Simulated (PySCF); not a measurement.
Cost against size for one kind of job: PySCF 2.14.0, density-fitted response routines, GIAO PBE0/pcSseg-1 NMR shielding, non-relativistic, gas phase; work: shieldings, ring-centre shieldings, charges and field gradients. Hardware: an Arm Neoverse N1 with one thread (shared host). Times come from a shared host and carry two figures at best.

| species (SMILES) | atoms | electrons | basis functions | SCF cycles | wall time |
| --- | --- | --- | --- | --- | --- |
| N#Cc1cccc(O)c1 | 14 | 62 | 178 | 14 | 39 s |
| CC#Cc1cccnn1 | 15 | 62 | 183 | 14 | 42 s |
| FCOB(F)C1CCC1 | 18 | 70 | 198 | 14 | 60 s |
| CO[C@@H]1C=[CH][GeH2][C]1=O | 16 | 86 | 200 | 13 | ? |
| CC1=CO[CH2][GeH2][C]1=O | 16 | 86 | 200 | 13 | 65 s |
| [GeH3][O]Cc1ccco1 | 16 | 86 | 200 | 13 | 63 s |
| [GeH3][CH2]Oc1ccoc1 | 16 | 86 | 200 | 12 | 62 s |
| CC(=O)c1cn(C)nc1F | 17 | 74 | 205 | 15 | 65 s |
| F[C@@H]1[GaH2-][O+]2CC[C@@H]1C2 | 18 | 88 | 210 | 12 | 76 s |
| Cc1ncnnc1[Se][SiH3] | 16 | 100 | 219 | 12 | ? |
| COC[Si@H]1N[SiH2]C[SiH2]1 | 21 | 88 | 222 | 13 | 81 s |
| C[N](C)[Ga@H-]1[O]C=CC=[O+]1 | 19 | 94 | 227 | 13 | 1.8 min |
| COC[SiH2][SiH2]c1ccco1 | 22 | 92 | 244 | 15 | 1.8 min |

Q: Estimate the withheld figures.

A: `CO[C@@H]1C=[CH][GeH2][C]1=O`: 66 s; `Cc1ncnnc1[Se][SiH3]`: 91 s.
